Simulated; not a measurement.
Results of a calculation; reference values are marked as such.
All-electron atom: neutral nobelium in [Rn] 5f14 7s2. Code: a radial shooting solver on a logarithmic mesh with Libxc functionals. Model: scalar-relativistic Kohn-Sham, LDA (Slater exchange, VWN5 correlation), spin-unpolarised, spherical densities, finite nucleus; Fermi nuclear charge, rms radius 5.9 fm (estimated from 0.836 A^(1/3) + 0.57 fm); hard spherical wall at 6 bohr.

Normalised radial functions P(r) = r R(r), r in bohr:

```
   r/bohr * 5d, o 5f, + 7p (the largest magnitude, 1.39, reaches the edge; | marks zero, & curves that meet)
 0.001888                             &
 0.002198                             &
 0.002538                             &
 0.002955                             &
  0.00344                             &
 0.003973                             &
 0.004625                             &
 0.005384                             &
 0.006218                             &
 0.007239                             &
 0.008428                             &+
 0.009733                             &+
  0.01133                             &+
  0.01319                             o&
  0.01523                             o&
  0.01773                             o&
  0.02065                             o+*
  0.02384                             o+ *
  0.02776                             o+ *
  0.03231                             o+   *
  0.03732                             o+    *
  0.04345                             |&     *
  0.05058                             +o       *
  0.05841                             + o       *
    0.068                            +| o        *
  0.07916                           + |  o       *
  0.09142                           + |    o    *
   0.1064                           + |     o*
   0.1239                            +|  *    o
   0.1431                           * +        o
   0.1666                     *       |+        o
   0.1939                *            | +        o
    0.224              *              |  +      o
   0.2607              *              | +      o
   0.3035                   *         |+   o
   0.3506                           *+|o
   0.4081                        o +  |       *
   0.4751                  o      +   |                 *
   0.5487              o          +   |                       *
   0.6388          o                + |                          *
   0.7436         o                   |+                        *
   0.8588         o                   |  +                  *
   0.9998          o                  |    +          *
    1.164             o               |     +   *
    1.344                o            |     &
    1.565                   o         |  *+
    1.822                     o       |&
    2.104                       o  +  |*
    2.449                       + o   *
    2.851                   +      o  *
    3.293                 +         o *
    3.833                +           o*
    4.463                  +         o*
    5.154                      +      &
        6                             &
```

5d: eigenvalue -144.92 eV, 2 radial nodes at r = 0.136, 0.362 bohr, <r> = 0.716 bohr, 90 % of the charge inside 1.04 bohr. 5f: eigenvalue -4.334 eV, 1 radial node at r = 0.356 bohr, <r> = 1.06 bohr, 90 % of the charge inside 1.72 bohr. 7p (empty): eigenvalue 3.738 eV, 5 radial nodes at r = 0.0517, 0.146, 0.331, 0.722, 1.90 bohr, <r> = 3.62 bohr, 90 % of the charge inside 4.80 bohr.

Time and hardware: the run behind this needed 0.15 s (wall time) on one thread (processor not recorded).
